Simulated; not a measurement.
Species: CN$_{2}$, charge 0, multiplicity 3. 
Coordinates optimised at B3LYP-D3(BJ)/def2-TZVP:
SMILES: [C]([N])[N]
```xyz
3

N      0.0000     0.0000    -1.2242
C      0.0000     0.0000     0.0000
N      0.0000     0.0000     1.2242
```
Charge 0, spin multiplicity 3.

Basis-set convergence of Hartree-Fock and CCSD correlation energies (hartree) with the program. Frozen core in correlated methods unless marked; unrestricted references for open shells; no spin-orbit coupling. Non-relativistic.

The UHF reference is spin-contaminated (<S^2> 0.40 over the pure value in the largest basis). 

| basis | functions | E(HF) | E(corr, CCSD) |
|---|---|---|---|
| aug-cc-pVDZ | 69 | -146.73465 | -0.39453 |
| aug-cc-pVTZ | 138 | … | … |

Task: What belongs in the gaps?

Result: 
- aug-cc-pVTZ, E(HF): -146.76432
- aug-cc-pVTZ, E(corr, CCSD): -0.46979
